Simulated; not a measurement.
As IV, configuration [Ar] 3d10 4s2. All-electron calculation, Dirac Kohn-Sham, BP86, spin-unpolarised, spherical densities, point nucleus. Program: a radial shooting solver on a logarithmic mesh with Libxc functionals.

X-ray form factor f0, the Fourier transform of the density (f0(0) = 30):

sin(theta)/lambda (1/angstrom)  f0 (electrons)
0.05                                    29.703
0.1                                     28.864
0.15                                    27.614
0.2                                     26.112
0.25                                    24.498
0.3                                     22.871
0.4                                     19.761
0.5                                     16.953
0.6                                     14.497
0.8                                     10.749
1                                        8.424
1.25                                     6.829
1.5                                      5.921
2                                        4.613

Timing: the calculation behind this needed 0.1 s on one thread (processor not recorded).
